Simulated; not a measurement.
Hs, configuration [Rn] 5f14 6d6 7s1.75 7p0.25 (fractional occupations, a model configuration). Method: Dirac Kohn-Sham, LDA (Slater exchange, VWN5 correlation), spin-unpolarised, spherical densities, point nucleus; open shells fill j = l - 1/2 first; computed with a radial shooting solver on a logarithmic mesh with Libxc functionals.

Unscreened Slater integrals over Kohn-Sham orbitals (hartree). Large and small components are both included. Empty in this configuration: 7p3/2.

integral,value
"F0(7p1/2,7p1/2)",0.24383
"F0(7p1/2,6d5/2)",0.29142
"G3(7p1/2,6d5/2)",0.070162
"F0(7p1/2,6d3/2)",0.29698
"G1(7p1/2,6d3/2)",0.088700
"F0(7p1/2,7s1/2)",0.27523
"G1(7p1/2,7s1/2)",0.17121
"F0(7p1/2,7p3/2)",0.20057
"G2(7p1/2,7p3/2)",0.089677
"F0(6d5/2,6d5/2)",0.41559
"F2(6d5/2,6d5/2)",0.21261
"F4(6d5/2,6d5/2)",0.13918
"F0(6d5/2,6d3/2)",0.43454
"F2(6d5/2,6d3/2)",0.22248
"G2(6d5/2,6d3/2)",0.22126
"G4(6d5/2,6d3/2)",0.14539
"F0(6d5/2,7s1/2)",0.35732
"G2(6d5/2,7s1/2)",0.14243
"F0(6d5/2,7p3/2)",0.22186
"F2(6d5/2,7p3/2)",0.068180
"G1(6d5/2,7p3/2)",0.040924
"G3(6d5/2,7p3/2)",0.028866
"F0(6d3/2,6d3/2)",0.45630
"F2(6d3/2,6d3/2)",0.23606
"F0(6d3/2,7s1/2)",0.36796
"G2(6d3/2,7s1/2)",0.12956
"F0(6d3/2,7p3/2)",0.22414
"F2(6d3/2,7p3/2)",0.062090
"G1(6d3/2,7p3/2)",0.029825
"G3(6d3/2,7p3/2)",0.022318
"F0(7s1/2,7s1/2)",0.32509
"F0(7s1/2,7p3/2)",0.21562
"G1(7s1/2,7p3/2)",0.082106
"F0(7p3/2,7p3/2)",0.17538
"F2(7p3/2,7p3/2)",0.090776

The run behind this needed 0.34 s on one thread (processor not recorded).
